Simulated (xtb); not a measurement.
Br4Sn, septet, at a GFN2-xTB geometry of the parent state (such geometries of metal compounds can be far from the true shape) (a higher spin typed on purpose: for a closed-shell molecule this is an excited state).

xtb was given this input:
```
$ xtb mol.xyz --gfn 2 --chrg 0 --uhf 6 --json

# file mol.xyz
5

Br    -0.97354049     2.40773642    -0.82306941
Sn    -0.00000000     0.00000000     0.00000000
Br    -1.87526805    -1.93047420    -0.42315263
Br     0.59546147     0.12105192     2.65578446
Br     2.25334707    -0.59831415    -1.40956242
```

Q: Predict the dipole moment from GFN2-xTB in xtb 6.7.1.

A: 0.00 D

Q: Estimate the partial charges in atom order that GFN2-xTB returns for this input.

A: Br1 -0.02, Sn2 0.06, Br3 -0.02, Br4 -0.02, Br5 -0.02

Q: Estimate the total energy that GFN2-xTB returns for this input.

A: -18.0702 Eh
